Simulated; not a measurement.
Problem. Calculated with a radial shooting solver on a logarithmic mesh with Libxc functionals: Dirac Kohn-Sham, PBE, spin-unpolarised, spherical densities, point nucleus; open shells fill j = l - 1/2 first. Each species is in its NIST ground configuration. Rank U2+, Bi2+, At2+, Fr2+, Tl2+, Pb2+, Ra2+, Po2+, Pa2+, Rn2+, Th2+, Ac2+ by Delta-SCF ionisation energy (eV), largest first.

Solution. Pb2+ 32.407, Ra2+ 32.094, Tl2+ 30.141, Fr2+ 30.115, Rn2+ 28.110, Po2+ 27.574, At2+ 26.069, Bi2+ 25.360, U2+ 19.467, Pa2+ 18.197, Th2+ 17.839, Ac2+ 17.501.

Cost: 24 timed runs behind this took 0.23 to 0.31 s of wall time each (median 0.26 s), on one thread (processor not recorded).
